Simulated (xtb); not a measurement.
tert-butylamine (C4H11N), SMILES NC(C)(C)C. All values are semi-empirical tight-binding results from xtb (GFN2-xTB unless named), good for trends rather than for accurate numbers. The structure is a stationary point at GFN2-xTB. One conformer was computed; it need not be the lowest.

Optimised geometry:

```xyz
16

C      0.7048    -1.3528     0.0000
C     -0.0199     0.0039     0.0000
C      0.3642     0.7942    -1.2528
C      0.3642     0.7942     1.2528
N     -1.4723    -0.1416     0.0000
H      1.7827    -1.2116     0.0000
H      0.4338    -1.9292     0.8836
H      0.4338    -1.9292    -0.8836
H     -0.1814     1.7334    -1.2731
H      1.4306     1.0031    -1.2609
H      0.1142     0.2317    -2.1499
H     -0.1814     1.7334     1.2731
H      0.1142     0.2317     2.1499
H      1.4306     1.0031     1.2609
H     -1.7756    -0.6562     0.8199
H     -1.7756    -0.6562    -0.8199
```

Estimate the properties. (Estimate from the structure and the level; the computed values follow.)


```json
{
  "point_group_as_xtb_finds_it": "Cs",
  "orbital_gap": "11.08 eV",
  "dipole_moment": "1.30 D",
  "zero_point_energy": "91.8 kcal/mol",
  "G − E(el) at 298.15 K (modified RRHO)": "73.3 kcal/mol",
  "static polarisability (D4 model)": "60.7 bohr³",
  "solvation energy, GFN2-xTB/ALPB(water)": "-2.0 kcal/mol",
  "solvation energy, GFN2-xTB/ALPB(acetone)": "-4.9 kcal/mol"
}
```

Give the IR lines (harmonic; lines under 4 % of the strongest left out, lines within 3 cm⁻¹ merged). (Estimate from the structure and the level; the computed values follow.)

ν (cm⁻¹): 268 (m), 438 (w), 921 (vs), 948 (m), 1042 (m), 1229 (vs), 1263 (s), 1312 (m), 1399 (w), 1567 (m), 3012 (m), 3018 (m), 3026 (vs), 3035 (w), 3040 (w), 3046 (vs), 3054 (s), 3390 (w), 3418 (w) (against the strongest line: vs over 80 %, s over 45 %, m over 15 %, w over 4 %, vw less)

Computed atomic charges and the Wiberg bond orders between heavy atoms:
charges (e) C1 -0.11, C2 0.10, C3 -0.11, C4 -0.11, N5 -0.35, H6 0.03, H7 0.03, H8 0.03, H9 0.05, H10 0.04, H11 0.03, H12 0.05, H13 0.03, H14 0.04, H15 0.13, H16 0.13. Bond orders C1–C2 0.99, C2–C3 1.00, C2–C4 1.00, C2–N5 1.00.
